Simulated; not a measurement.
The structure below was handed to an optimiser as a first guess. [Be(Me)]+ (intended: SMILES [Be+][CH3]), all coordinates scaled by 1.25.

```xyz
5

Be    -1.4400    -0.8500    -1.1322
C      0.0411     0.0253     0.0321
H      0.8051    -0.8539     0.7727
H     -0.4009     0.9256     0.9818
H      0.9946     0.7530    -0.6544
```
Charge +1, spin multiplicity 1.

Task: Where does a relaxation with frozen-core CCSD(T)/def2-TZVP, restricted take it?

Result: After 6 energy evaluations the energy has fallen by 332.0 kJ/mol and the intended bonds are there. Against the start: Newly counted as bonds: Be1–C2 (2.08 → 1.67 Å), C2–H3 (1.38 → 1.10 Å), C2–H4 (1.38 → 1.10 Å), C2–H5 (1.38 → 1.10 Å). The end point (C3v): minimum.

Final geometry:
Distances (Å): Be1–C2 1.674, C2–H3 1.096, C2–H4 1.096, C2–H5 1.096; angles (°): Be1–C2–H3 108.8, Be1–C2–H4 108.8, Be1–C2–H5 108.8, H3–C2–H4 110.1, H3–C2–H5 110.1, H4–C2–H5 110.1.

Frozen core orbitals: 1, fewer than the noble-gas cores hold. Bonds are judged by distance (1.2 times the sum of covalent radii, 1.32 for bridging hydrogen, 1.5 where pieces are held stiffly; atoms across a flat four-ring of two O, N, S or halogen bridges, and doubly bridged s-block atoms, are not joined).
